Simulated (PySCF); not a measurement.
Precursor series Nb Cl-CH3. Gas-phase values, no solvent. One relaxed conformer stands for each flexible species; it need not be the lowest.

The charge on the central atom (Mulliken) from two functionals at the same geometries (BP86-D3(BJ)/def2-SVP), both in PySCF: PBE-D3(BJ)/def2-TZVP and TPSSh-D3(BJ)/def2-TZVP. 

```json
[
 {"species": "1 of 5 Cl replaced by CH3", "PBE-D3(BJ)/def2-TZVP (e)": "0.99"},
 {"species": "2 of 5 Cl replaced by CH3 ([Nb(Cl)3(CH3)2])", "PBE-D3(BJ)/def2-TZVP (e)": "1.02"},
 {"species": "3 of 5 Cl replaced by CH3 ([Nb(Cl)2(CH3)3])", "PBE-D3(BJ)/def2-TZVP (e)": "1.01"},
 {"species": "4 of 5 Cl replaced by CH3", "PBE-D3(BJ)/def2-TZVP (e)": "1.04"}
]
```

What does TPSSh-D3(BJ)/def2-TZVP give for each?


- 1 of 5 Cl replaced by CH3: 1.09
- 2 of 5 Cl replaced by CH3 ([Nb(Cl)3(CH3)2]): 1.10
- 3 of 5 Cl replaced by CH3 ([Nb(Cl)2(CH3)3]): 1.05
- 4 of 5 Cl replaced by CH3: 1.04
Over these rows, drawn at random from the members with no instability flagged (it was tested for open shells, ions and some series alone), PBE minus TPSSh-D3(BJ): mean -0.05 e, from -0.10 e to +0.01 e.
